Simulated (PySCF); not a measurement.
Two species compared at the same levels of theory.

First species: C3H5FS.
InChI=1S/C3H5FS/c4-3-1-2-5-3/h3H,1-2H2/t3-/m1/s1

Second species: C5H15NSi.
SMILES with atom numbers: `[CH3:1][C:2]([CH3:3])([CH3:4])[SiH2:5][CH2:6][NH2:7]` (hydrogens: H8, H9, H10 on C1; H11, H12, H13 on C3; H14, H15, H16 on C4; H17, H18 on Si5; H19, H20 on C6; H21, H22 on N7)

Levels: CAM-B3LYP/def2-SVPD for dipole moment, HOMO energy, LUMO energy, HOMO–LUMO gap, static isotropic polarisability and electronic spatial extent ⟨r²⟩ about the centre of nuclear charge; TDDFT CAM-B3LYP/def2-SVPD for lowest singlet excitation; TDA CAM-B3LYP/def2-SVPD for lowest triplet excitation (Tamm–Dancoff); ΔSCF CAM-B3LYP/def2-SVPD for vertical ionisation energy; PBE0-D3(BJ)/def2-SVP for rotational constant A and rotational constant C. Geometries: PBE0-D3(BJ)/def2-SVP. Each species is one conformer at its optimised geometry, gas phase, non-relativistic unless stated; the electronic structure was computed with PySCF and density fitting.

The conformers computed, where there is a choice (atom-mapped SMILES and torsion angles):
- `[CH3:1][C:2]([CH3:3])([CH3:4])[SiH2:5][CH2:6][NH2:7]`: C1–C2–Si5–C6 -48°, C2–Si5–C6–N7 -55°, H–N7–C6–Si5 179°, H–N7–C6–Si5 -63°

| property | column X | column Y |
| --- | --- | --- |
| dipole moment | 2.69 D | 1.21 D |
| HOMO energy | -8.24 eV | -8.29 eV |
| LUMO energy | 0.61 eV | 1.17 eV |
| HOMO–LUMO gap | 8.85 eV | 9.46 eV |
| lowest singlet excitation | 4.76 eV | 6.12 eV |
| lowest triplet excitation (Tamm–Dancoff) | 4.28 eV | 5.83 eV |
| static isotropic polarisability | 55.3 au | 98.4 au |
| vertical ionisation energy | 9.23 eV | 9.05 eV |
| electronic spatial extent ⟨r²⟩ about the centre of nuclear charge | 475 bohr² | 1148 bohr² |
| rotational constant A | 6.544 GHz | 3.008 GHz |
| rotational constant C | 2.661 GHz | 1.268 GHz |

(1) Which column belongs to which species?

(2) How does each property change from the first species to the second?

## Answers

(1) Column X is the first species and column Y the second. The first has 10 atoms and 48 electrons, the second 22 and 66.

(2) dipole moment -1.48 D; HOMO energy -0.05 eV; LUMO energy +0.56 eV; HOMO–LUMO gap +0.61 eV; lowest singlet excitation +1.36 eV; lowest triplet excitation (Tamm–Dancoff) +1.55 eV; static isotropic polarisability +43.1 au; vertical ionisation energy -0.18 eV; electronic spatial extent ⟨r²⟩ about the centre of nuclear charge +673 bohr²; rotational constant A -3.536 GHz; rotational constant C -1.393 GHz.

On the first: The vertical singlet–triplet gap S1 − T1 is 0.48 eV (TDDFT singlet less Tamm–Dancoff triplet; S1: HOMO→LUMO, weight 0.88; T1: HOMO→LUMO, weight 0.84). S1 lies 4.09 eV below the HOMO–LUMO gap; its leading configuration is HOMO→LUMO, weight 0.88.

On the second: S1 lies 3.34 eV below the HOMO–LUMO gap; its leading configuration is HOMO→LUMO, weight 0.73.

Wall times with 10 to 22 atoms in the input: PBE0-D3(BJ)/def2-SVP geometry optimisation (2 runs), 26 s to 2.6 min each; TDDFT CAM-B3LYP/def2-SVPD (2 runs), 27 s to 8.3 min each. They ran on one thread of Arm Neoverse N1 (where recorded). Each time covers all that its run computed. Some hosts were shared, so the times are rough.
